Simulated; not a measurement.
The fermium ion Fm2+, 98 electrons, occupied as [Rn] 5f12.

All-electron calculation, scalar-relativistic Kohn-Sham, r2SCAN, spin-polarised, spherical densities, finite nucleus; open shells are filled with parallel spins first (spin-orbit coupling, left out, can overturn this in heavy ions); meta-GGA in the generalised Kohn-Sham scheme; Fermi nuclear charge, rms radius 5.89 fm (estimated from 0.836 A^(1/3) + 0.57 fm). Program: a radial shooting solver on a logarithmic mesh with Libxc functionals.

Energy parts (eV):
| part | energy |
|---|---|
| total | -944132.32 |
| kinetic | 1153640.96 |
| electron-nucleus | -2428759.48 |
| Hartree | 345959.81 |
| exchange-correlation | -14973.61 |

Orbitals (lengths in bohr, moments of r in powers of bohr):
orbital  occ.  eigenvalue (eV)      <r^2>   <1/r>
1s down     1        -142725.5  0.0002050   143.7
1s up       1        -142725.5  0.0002050   143.7
2s up       1        -27630.47   0.003025   33.97
2s down     1        -27630.47   0.003025   33.97
2p up       3        -22209.89   0.002845   26.92
2p down     3        -22209.89   0.002845   26.92
3s up       1        -7184.020    0.01941   12.41
3s down     1        -7183.607    0.01941   12.42
3p up       3        -5703.481    0.02160   10.46
3p down     3        -5703.039    0.02160   10.46
3d up       5        -4577.543    0.01816   9.591
3d down     5        -4577.203    0.01816   9.591
4s up       1        -1934.446    0.08797   5.436
4s down     1        -1934.261    0.08798   5.435
4p up       3        -1451.226     0.1051   4.674
4p down     3        -1451.119     0.1051   4.673
4d up       5        -1020.025     0.1138   4.212
4d down     5        -1019.883     0.1138   4.211
4f up       7        -584.7030     0.1078   3.868
4f down     7        -584.3716     0.1078   3.868
5s up       1        -456.0815     0.3619   2.499
5s down     1        -455.0025     0.3611   2.503
5p up       3        -302.3499     0.4664   2.126
5p down     3        -300.8612     0.4654   2.130
5d up       5        -154.6243     0.6291   1.789
5d down     5        -152.8787     0.6285   1.791
6s up       1         -76.4651      1.763   1.059
6s down     1         -75.1785      1.781   1.053
6p up       3         -40.7697      2.830  0.8136
6p down     3         -39.9819      2.873  0.8063
5f up       7         -20.3527      1.482   1.223
5f down     5         -18.7854      1.538   1.211

The highest occupied level is 5f down at -18.785 eV. The electron density at the nucleus is 1.368e+07 e/bohr^3 (large components only). Spin moment in Bohr magnetons: 2. The spin density at the nucleus is -4.11 e/bohr^3 (1s 0.03, 2s -0.95, 3s -17.04, 4s 21.87, 5s -59.55, 6s 51.52). For comparison, the ionisation energy in NIST's Atomic Spectra Database is 23.2 eV (semi-empirical). In exact Kohn-Sham theory the highest level is minus the ionisation energy, but local and semilocal functionals leave it too shallow, through self-interaction and a potential that decays too fast; potentials with the right tail come closer. Summed over all electrons, <r^2> = 52.35 bohr^2, which gives a Langevin (diamagnetic) susceptibility term of -41.5 x 10^-6 cm^3/mol. The density falls to 0.001 e/bohr^3 at r = 3.47 bohr.

The run behind this took 0.44 s of wall time on one thread (processor not recorded).
